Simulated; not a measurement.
The numbers below are computed, except where a source is named.
Species: the hassium ion Hs+. Configuration: [Rn] 5f14 6d5 7s2.

Code: a radial shooting solver on a logarithmic mesh with Libxc functionals. Model: scalar-relativistic Kohn-Sham, PBE, spin-polarised, spherical densities, point nucleus; open shells are filled with parallel spins first (spin-orbit coupling, left out, can overturn this in heavy ions).

Energy parts (hartree):
part                        energy
total                  -42624.7526
kinetic                 55473.7782
electron-nucleus      -112765.2574
Hartree                 15304.2955
exchange-correlation     -637.5689

Orbitals (lengths in bohr, moments of r in powers of bohr; r(max) is where P^2 peaks):
| orbital | occ. | eigenvalue (hartree) | <1/r> | <r^4> | r(max) |
|---|---|---|---|---|---|
| 1s down | 1 | -6437.429 | 173.9 | 7.694e-08 | 0.005744 |
| 1s up | 1 | -6437.429 | 173.9 | 7.694e-08 | 0.005744 |
| 2s up | 1 | -1287.684 | 40.92 | 9.620e-06 | 0.03662 |
| 2s down | 1 | -1287.679 | 40.92 | 9.620e-06 | 0.03662 |
| 2p up | 3 | -986.0643 | 29.84 | 0.00001108 | 0.03347 |
| 2p down | 3 | -986.0598 | 29.84 | 0.00001108 | 0.03347 |
| 3s up | 1 | -341.4568 | 14.66 | 0.0003417 | 0.1055 |
| 3s down | 1 | -341.4551 | 14.66 | 0.0003417 | 0.1055 |
| 3p up | 3 | -260.6838 | 11.65 | 0.0004875 | 0.1133 |
| 3p down | 3 | -260.6821 | 11.65 | 0.0004875 | 0.1133 |
| 3d up | 5 | -209.0071 | 10.55 | 0.0003892 | 0.09361 |
| 3d down | 5 | -209.0037 | 10.55 | 0.0003892 | 0.09361 |
| 4s up | 1 | -95.54897 | 6.402 | 0.006448 | 0.2340 |
| 4s down | 1 | -95.54496 | 6.402 | 0.006448 | 0.2340 |
| 4p up | 3 | -69.43641 | 5.268 | 0.01019 | 0.2598 |
| 4p down | 3 | -69.43287 | 5.268 | 0.01019 | 0.2598 |
| 4d up | 5 | -49.75026 | 4.726 | 0.01241 | 0.2624 |
| 4d down | 5 | -49.74598 | 4.726 | 0.01241 | 0.2624 |
| 4f up | 7 | -30.91140 | 4.376 | 0.01163 | 0.2220 |
| 4f down | 7 | -30.90734 | 4.376 | 0.01163 | 0.2220 |
| 5s up | 1 | -23.96089 | 3.007 | 0.09678 | 0.4692 |
| 5s down | 1 | -23.95102 | 3.007 | 0.09681 | 0.4692 |
| 5p up | 3 | -15.39945 | 2.477 | 0.1749 | 0.5347 |
| 5p down | 3 | -15.39103 | 2.476 | 0.1748 | 0.5348 |
| 5d up | 5 | -8.37506 | 2.103 | 0.3126 | 0.5904 |
| 5d down | 5 | -8.36692 | 2.104 | 0.3112 | 0.5905 |
| 6s up | 1 | -4.25519 | 1.323 | 1.933 | 0.9507 |
| 6s down | 1 | -4.21206 | 1.333 | 1.879 | 0.9479 |
| 6p up | 3 | -2.12000 | 1.007 | 5.209 | 1.163 |
| 6p down | 3 | -2.03523 | 1.019 | 5.036 | 1.155 |
| 5f up | 7 | -1.94046 | 1.624 | 1.031 | 0.6699 |
| 5f down | 7 | -1.91996 | 1.633 | 0.9822 | 0.6694 |
| 7s up | 1 | -0.61220 | 0.4962 | 79.44 | 2.251 |
| 6d up | 5 | -0.55811 | 0.6594 | 32.23 | 1.577 |
| 7s down | 1 | -0.52422 | 0.4739 | 97.34 | 2.299 |
| 6d down | 0 | -0.44912 | 0.6492 | 39.53 | 1.566 |

The highest occupied level is 7s down at -14.265 eV. Summed over all electrons, <r^2> = 71.32 bohr^2, which gives a Langevin (diamagnetic) susceptibility term of -56.5 x 10^-6 cm^3/mol. The density falls to 0.001 e/bohr^3 at r = 4.29 bohr. Spin moment in Bohr magnetons: 5.

The run behind this took 0.43 s of wall time on one thread (processor not recorded).
